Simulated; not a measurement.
One change: `CBOCN` becomes `CBSCN`.

PBE0-D4/def2-TZVP geometries, multiplicity 1. Each molecule was computed in one conformer, which needn't be the lowest.

```csv
property,`CBOCN`
size of the dipole moment (PBE/def2-TZVPP) / D,2.10
HOMO energy (B3LYP/def2-TZVPP) / eV,-7.18
HOMO–LUMO gap (ωB97M-V/def2-TZVPP) / eV,12.00
LUMO energy (PBE/def2-TZVPP) / eV,-0.66
size of the dipole moment (B3LYP/def2-TZVPP) / D,2.13
LUMO energy (ωB97M-V/def2-TZVPP) / eV,2.15
```

What does the change do to each property? (Best estimate.)

The program gave:
```csv
property,`CBSCN`,shift
size of the dipole moment (PBE/def2-TZVPP) / D,0.65,-1.45
HOMO energy (B3LYP/def2-TZVPP) / eV,-6.81,0.37
HOMO–LUMO gap (ωB97M-V/def2-TZVPP) / eV,10.49,-1.51
LUMO energy (PBE/def2-TZVPP) / eV,-1.63,-0.97
size of the dipole moment (B3LYP/def2-TZVPP) / D,0.61,-1.52
LUMO energy (ωB97M-V/def2-TZVPP) / eV,1.21,-0.94
```

With PBE0 the HOMO rises by 0.37 eV and the LUMO falls by 1.06 eV, so the gap narrows by about 1.43 eV. PBE moves the HOMO by 0.19 eV and ωB97M-V by 0.58 eV. Dipoles are sizes alone; their direction can turn.

B3LYP here is the variant with VWN-RPA as its local correlation; programs differ in this.

Positive LUMOs are unbound, so they and the gaps depend on the basis.

Wall times of runs on species here (13 atoms): PBE0-D4/def2-TZVPP single point (2 runs), 2 to 2.5 s each; wB97M-V/def2-TZVPP single point (2 runs), 8.5 to 9.5 s each; PBE0-D4/def2-TZVP relaxation (2 runs), 41 to 88 s each. They ran on 4 threads of Arm Neoverse V2. The hosts were shared, and the program was a development build.
